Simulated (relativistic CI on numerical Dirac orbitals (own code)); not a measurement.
## Electric-dipole lines of Cf XXVIII

These numbers are calculated, not measured: Dirac-Coulomb-Breit CI, KLI orbitals optimised for each configuration, a model potential for QED, unscaled Slater integrals (own radial code, finite nucleus).

CI space (outside the closed core [Kr] 4d10 4f14): 5s²5p⁶5d³, 5s²5p⁶5d²5f, 5s²5p⁵5d⁴, 5s²5p⁶5d²6s, 5s²5p⁶5d²5g, 5s5p⁶5d⁴, 5s²5p⁶5d²6p, 5s²5p⁶5d5f6s, 5s5p⁶5d³5f, 5s²5p⁶5d6s6p, 5s²5p⁶5d5f², 5s²5p⁶5f³, 5s²5p⁶5f²6s, 5s²5p⁶5f²5g, 5s²5p⁶5f²6p, 5s²5p⁶5d6s², 5s²5p⁶5f6s², 5s²5p⁶5g6s², 5s²5p⁶6s²6p, 5s²5p⁶5d5g², 5s²5p⁶5f5g², 5s²5p⁶5g²6s, 5s²5p⁶5g³, 5s²5p⁶5g²6p, 5p⁶5d⁵, 5p⁵5d⁶, 5s²5p⁶5d5f6p, 5s²5p⁶5f6s6p, 5s²5p⁶5f5g6p, 5s²5p⁶5f6p². Double excitations out of closed p, d and f shells are left out; levels of such configurations are missing from the list, as are those of other unlisted configurations, and high levels can miss mixing partners. These lack a partner that the ground configuration has and come out too high: 5s5p⁶5d³5f.

```csv
λ vac (Å),Lower,Upper,A (s⁻¹),gf,Branching (%)
66.942,5s²5p⁶5d³ ⁴P3/2 [3],5s²5p⁶5d²5f ²D°5/2 [199],8.37e+11,3.37e+00,29.3
67.145,5s²5p⁶5d³ ⁴F5/2 [2],5s²5p⁶5d²5f ⁴G°7/2 [189],1.42e+12,7.67e+00,46.3
67.314,5s²5p⁶5d³ ⁴F3/2 [1],5s²5p⁶5d²5f ⁴G°5/2 [144],3.62e+12,1.48e+01,98.9
67.490,5s²5p⁶5d³ ⁴P3/2 [3],5s²5p⁶5d²5f ⁴D°3/2 [191],1.08e+12,2.96e+00,51.4
67.527,5s²5p⁶5d³ ²H9/2 [6],5s²5p⁶5d²5f ²I°11/2 [198],3.47e+12,2.85e+01,99.2
67.651,5s²5p⁶5d³ ⁴F5/2 [2],5s²5p⁶5d²5f ⁴D°7/2 [183],7.04e+11,3.86e+00,29.4
67.803,5s²5p⁶5d³ ⁴F5/2 [2],5s²5p⁶5d²5f ⁴G°5/2 [182],1.72e+12,7.11e+00,56.9
68.023,5s²5p⁶5d³ ⁴P1/2 [4],5s²5p⁶5d²5f ⁴D°1/2 [190],2.71e+12,3.75e+00,79.9
68.180,5s²5p⁶5d³ ²G7/2 [5],5s²5p⁶5d²5f ⁴G°7/2 [189],1.03e+12,5.74e+00,33.6
68.340,5s²5p⁶5d³ ⁴P3/2 [3],5s²5p⁶5d²5f ⁴G°5/2 [182],9.29e+11,3.90e+00,30.7
68.389,5s²5p⁶5d³ ⁴F3/2 [1],5s²5p⁶5d²5f ⁴F°3/2 [136],2.77e+12,7.77e+00,96.7
68.702,5s²5p⁶5d³ ²G7/2 [5],5s²5p⁶5d²5f ⁴D°7/2 [183],4.85e+11,2.75e+00,20.3
69.455,5s²5p⁶5d³ ²G7/2 [5],5s²5p⁶5d²5f ⁴F°9/2 [175],4.08e+11,2.95e+00,22.9
69.564,5s²5p⁶5d³ ²D5/2 [7],5s²5p⁶5d²5f ²P°3/2 [200],1.60e+12,4.64e+00,69.4
69.615,5s²5p⁶5d³ ²D5/2 [7],5s²5p⁶5d²5f ²D°5/2 [199],1.54e+12,6.71e+00,53.9
70.959,5s²5p⁶5d³ ²D5/2 [7],5s²5p⁶5d²5f ⁴D°7/2 [183],5.52e+11,3.33e+00,23.1
71.291,5s²5p⁶5d³ ²H9/2 [6],5s²5p⁶5d²5f ²H°9/2 [169],2.93e+11,2.23e+00,26.4
71.797,5s²5p⁶5d³ ⁴F5/2 [2],5s²5p⁶5d²5f ²G°7/2 [156],4.33e+11,2.68e+00,37.2
72.323,5s²5p⁶5d³ ⁴P3/2 [3],5s²5p⁶5d²5f ²F°5/2 [157],3.47e+11,1.63e+00,32.0
72.879,5s²5p⁶5d³ ²H9/2 [6],5s²5p⁶5d²5f ²G°9/2 [159],8.84e+11,7.04e+00,67.0
72.982,5s²5p⁶5d³ ²G7/2 [5],5s²5p⁶5d²5f ²G°7/2 [156],3.12e+11,2.00e+00,26.8
75.995,5s²5p⁶5d³ ⁴F9/2 [9],5s²5p⁶5d²5f ⁴F°9/2 [175],5.57e+11,4.83e+00,31.4
76.101,5s²5p⁶5d³ ⁴F7/2 [8],5s²5p⁶5d²5f ²G°7/2 [174],4.91e+11,3.41e+00,43.1
77.083,5s²5p⁶5d³ ⁴F9/2 [9],5s²5p⁶5d²5f ²H°11/2 [172],4.34e+11,4.64e+00,37.0
78.177,5s²5p⁶5d³ ⁴F7/2 [8],5s²5p⁶5d²5f ⁴D°5/2 [164],4.96e+11,2.73e+00,46.3
78.393,5s²5p⁶5d³ ²H11/2 [13],5s²5p⁶5d²5f ²H°11/2 [172],6.95e+11,7.68e+00,59.2
79.228,5s²5p⁶5d³ ⁴F9/2 [9],5s²5p⁶5d²5f ⁴D°7/2 [163],4.18e+11,3.15e+00,54.2
79.427,5s²5p⁶5d³ ²H11/2 [13],5s²5p⁶5d²5f ²H°9/2 [169],6.00e+11,5.68e+00,54.2
80.355,5s²5p⁶5d³ ²H9/2 [6],5s²5p⁶5d²5f ²F°7/2 [107],2.80e+11,2.17e+00,42.9
82.937,5s²5p⁶5d³ ²H9/2 [6],5s²5p⁵5d⁴ ²F°7/2 [88],2.74e+11,2.26e+00,88.7
```

Terms are leading LS components. Brackets give the number of a level in order of energy, since labels repeat. The list gives strong lines, with weight on those to low levels, without lines whose two gauges differ by over a factor of 2.5, among the lowest 200 of 2447 levels, so that lines to higher ones, which can be the strongest, are missing. Levels whose partners in the same complex of configurations lie outside the list can be far off, and so can their lines. Rates are taken at the computed energies, electric ones in the length gauge.

At this charge energies of transitions that change n are usually good to better than 1 %, and those within a shell (Δn = 0) to a few per cent. Terms inside the open d or f shell come out 10 to 20 % too wide with unscaled integrals.

LS names give the leading component of a level, which can be under half, so a name can repeat, a term be missing and a line seem to break the LS rules.

Timing: the run behind this needed 4 s of wall time on one thread of Intel Xeon Platinum 8375C (Ice Lake). The host was shared with other jobs, which can slow a run.
